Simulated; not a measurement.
`C[S][Zn][F]` + H₂ → `[F][ZnH]` + CH₃SH at 298.15 K and 1 bar (hydrogenolysis of a Zn–S bond).

Program: an electronic-structure code. Geometries: PBE0-D4/def2-TZVP. ΔE: electronic, gas phase. CCSD(T)/CBS adds triple-zeta CCSD(T) − MP2 to the extrapolated MP2 energy (def2 sets, frozen cores). This one scheme is used for every species. Scalar relativity is left out up to krypton. Each species was taken in one conformer, which may not be the lowest.

```tsv
species	CCSD(T)/CBS energy (Eh)	H − E (kJ/mol)	S (J/(mol·K))
`C[S][Zn][F]`	-2315.86770	126.2	337.1
H₂	-1.17544	35.1	130.4
`[F][ZnH]`	-1878.79355	32.0	233.4
CH₃SH	-438.22835	133.0	253.2
```

H − E and S are ideal-gas, rigid-rotor, harmonic terms from PBE0-D4/def2-TZVP, for one conformer and one mirror image of each species. The MP2-based limit puts H₂ 0.8 mEh under its directly extrapolated value; such offsets cancel only in part. 1 Eh = 2625.50 kJ/mol, R = 8.31446 J/(mol·K).

**Question.** By hand: ΔE, ΔH, ΔS and ΔG.

**Answer.** ΔE = (-1878.79355) + (-438.22835) − (-2315.86770) − (-1.17544) = 0.02124 Eh = 55.8 kJ/mol. Δ(H − E) = 32.0 + 133.0 − 126.2 − 35.1 = 3.7, so ΔH = 59.5 kJ/mol. ΔS = 233.4 + 253.2 − 337.1 − 130.4 = 19.1 J/(mol·K). ΔG = 59.5 − 298.15 × (19.1)/1000 = 53.8 kJ/mol.

**Question.** By hand: the equilibrium constant, and the temperature at which ΔG would vanish if ΔH and ΔS stayed fixed.

**Answer.** log₁₀ K = −ΔG/(RT ln 10) = -9.4. ΔG = 0 at ΔH/ΔS = 3115 K, far beyond where these terms or the molecules hold.

ΔH outweighs TΔS. A doubt of 5 kJ/mol in ΔE shifts log₁₀ K by 0.9 here. Other conformers and mirror images would add mixing entropy, several J/(mol·K) or more a flexible species. These are equilibria of isolated gas molecules and say nothing of rates. Largest T1 diagnostic: 0.018 (customary marks: 0.02 for closed shells, 0.045 for open ones).

Wall-clock times of runs on species here (2 to 7 atoms): PBE0-D4/def2-TZVP relaxation (4 runs), 0.15 to 31 s each; PBE0-D4/def2-TZVP vibrational analysis (4 runs), 0.15 to 71 s each. They ran on 2 to 4 threads of various AMD EPYC, Arm Neoverse and Intel Xeon processors (where recorded). Some hosts were shared, and the program was a development build.
